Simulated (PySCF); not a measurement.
Family: adamantane-like sesquioxide and sesquichalcogenide cages. All species are isolated molecules in the gas phase. Each species was relaxed from one start; no search for lower structures was made at this level. Multiplicities of some members were assumed. In the def2 sets, heavy atoms carry core potentials.

The four lowest singlet excitations (Tamm–Dancoff). The numbers are results of ωB97X-D3(BJ)/def2-SVP // B3LYP-D3(BJ)/def2-SVP (PySCF), not measurements. Excitations are Tamm–Dancoff values on a coarser integration grid. The basis has no diffuse functions, so Rydberg states are missing or too high.

```json
[
 {"state": "S1", "energy (eV)": "2.71", "wavelength (nm)": "457", "oscillator strength": "0.000"},
 {"state": "S2", "energy (eV)": "2.71", "wavelength (nm)": "457", "oscillator strength": "0.000"},
 {"state": "S3", "energy (eV)": "2.71", "wavelength (nm)": "457", "oscillator strength": "0.000"},
 {"state": "S4", "energy (eV)": "3.03", "wavelength (nm)": "409", "oscillator strength": "0.065"}
]
```

### Question
Say which member gives these states.
A) Ga4O6
B) In4O6
C) Y4O6

### Answer
B, In4O6
